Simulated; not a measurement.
Two structures of CH4OSSi, singlet, reached by relaxing down either side of one saddle point (PBE0-D4/def2-TZVP). Energies are electronic, without zero-point energy. Computed with an electronic-structure code (basis: def2-TZVPP and def2-QZVPP); correlated methods freeze the cores. Extrapolation: Hartree–Fock as exp(−7.88 √X), correlation as X^−2.97. First:

```tsv
atom	x (Å)	y (Å)	z (Å)
H1	-0.5298	-0.1976	-2.1918
Si2	0.1258	-0.4530	-0.8902
C3	-0.5795	0.7896	0.4020
S4	0.0504	0.6731	2.0787
O5	-1.4029	1.6189	0.1324
H6	-0.1458	-1.8298	-0.4050
H7	1.5942	-0.2492	-0.9726
H8	0.8878	-0.3519	1.8464
```

Second:

H1  (-0.747, 1.426, -1.322)
Si2  (0.198, -1.085, -0.720)
C3  (-0.323, 0.396, 0.198)
S4  (-0.497, 0.515, 1.919)
O5  (-0.893, 1.464, -0.369)
H6  (1.328, -1.633, 0.088)
H7  (0.749, -0.472, -1.974)
H8  (0.185, -0.612, 2.179)
(Å)

Q: Which bonds change from the first to the second?

A: CH₄OSSi ([O][C]([SiH3])[SH]) → CH₄OSSi ([OH][C]([SiH2])[SH]); bonds formed: H1–O5; bonds broken: H1–Si2.

Q: Give the saddle point's structure and its height above each. (To be estimated.)

A: By the calculation: 2.533 eV above the first and 1.022 eV above the second (CCSD(T) at an estimated basis limit (MP2 extrapolated from triple and quadruple zeta, plus CCSD(T) − MP2 in triple zeta)).
```xyz
8
angstrom
H -1.0526 0.6929 -1.3523
Si 0.2332 -0.6593 -1.1176
C -0.3900 0.5391 0.3033
S -0.1316 0.8367 1.9648
O -1.2311 1.2714 -0.2962
H 0.0573 -2.0401 -0.5435
H 1.7310 -0.5091 -1.0865
H 0.7838 -0.1317 2.1278
```

The T1 diagnostic stays at or below 0.023. The restricted Hartree–Fock reference is unstable towards an unrestricted one at one or more of these structures. The start structure is not quite a true minimum (one mode of 56i cm⁻¹).

Labels in which every atom is bracketed show which atoms are joined, not bond orders.

For scale, one of the runs: CCSD(T)/def2-TZVPP, 202 basis functions, launched by `dft run in.yaml --threads 4 --pin off --events-out ev --progress --plain --max-ram 9574MiB`. Time: 12 s of wall clock on 4 CPU threads of an Intel Xeon 6975P-C; the host was shared. Peak host memory: 2.6 GiB.
